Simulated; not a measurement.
Mc, 115 electrons, occupied as [Rn] 5f14 6d10 7s2 7p3 (a chosen configuration; the ground configuration is not known). Method: Dirac Kohn-Sham, PBEsol, spin-unpolarised, spherical densities, finite nucleus; open shells are shared between the two j in proportion to 2j + 1; Fermi nuclear charge, rms radius 6.1 fm (estimated from 0.836 A^(1/3) + 0.57 fm); computed with a radial shooting solver on a logarithmic mesh with Libxc functionals.

X-ray form factor f0, the Fourier transform of the density (f0(0) = 115):

sin(theta)/lambda (1/angstrom)  f0 (electrons)
0.05                                   113.322
0.1                                    109.172
0.15                                   103.955
0.2                                     98.469
0.25                                    93.077
0.3                                     87.957
0.4                                     78.794
0.5                                     71.048
0.6                                     64.478
0.8                                     54.006
1                                       46.199
1.25                                    39.102
1.5                                     33.900
2                                       26.131

The run behind this took 0.31 s on one thread of Arm Neoverse N1. The host was shared, so the time is rough.
